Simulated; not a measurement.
Species: Ra II. Configuration: [Rn] 7p1 (not the ground configuration). Calculated with a radial shooting solver on a logarithmic mesh with Libxc functionals: Dirac Kohn-Sham, PBE, spin-unpolarised, spherical densities, finite nucleus; open shells fill j = l - 1/2 first; Fermi nuclear charge, rms radius 5.7211 fm.

Radial electron density D(r) = 4 pi r^2 rho(r):

```
   r/bohr * D(r) (the largest magnitude, 167, reaches the edge; | marks zero)
0.0009338 |    *
 0.001296 |       *
 0.001799 |            *
 0.002498 |                  *
 0.003468 |                         *
 0.004852 |                                 *
 0.006736 |                                        *
 0.009351 |                                           *
  0.01298 |                                         *
  0.01802 |                                      *
  0.02522 |                                         *
    0.035 |                                                  *
  0.04859 |                                                      *
  0.06746 |                                              *
  0.09364 |                                              *
     0.13 |                                                    *
   0.1819 |                                     *
   0.2525 |                                *
   0.3505 |                                   *
   0.4866 |                  *
   0.6755 |          *
   0.9377 |       *
    1.312 |   *
    1.822 | *
    2.529 |*
     3.51 *
    4.873 *
    6.765 *
    9.466 *
    13.14 *
```

D(r) has 4 maxima, at r = 0.00958, 0.0449, 0.125, 0.313 bohr, and minima at 0.0192, 0.0792, 0.224 bohr, inside which lie 2.05, 10.93, 30.15 electrons.

Run time: the run behind this needed 0.3 s (wall time) on one thread (processor not recorded).
